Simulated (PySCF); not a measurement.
## Electron correlation in I (iodine, neutral)

[Kr] 4d10 5s1 5p6, 2S determinant (an excited configuration). Computed with PySCF 2.14 in aug-cc-pwCVDZ-PP with ECP28MDF (6s5p4d1f, 48 functions), with a scalar-relativistic core potential. Frozen: 4s2 4p6 4d10; 7 electrons correlated.

| level | correlation energy (mhartree) |
| --- | --- |
| CCSD | -230.87 |
| (T) | -23.49 |
| CCSD(T) | -254.36 |

Diagnostics: T1 = 0.025, D1 = 0.0433, largest double amplitude 0.306.

**Question.** Is a single reference adequate?

**Answer.** Not fully. A double-excitation amplitude exceeds 0.15, a sign of near-degeneracy.
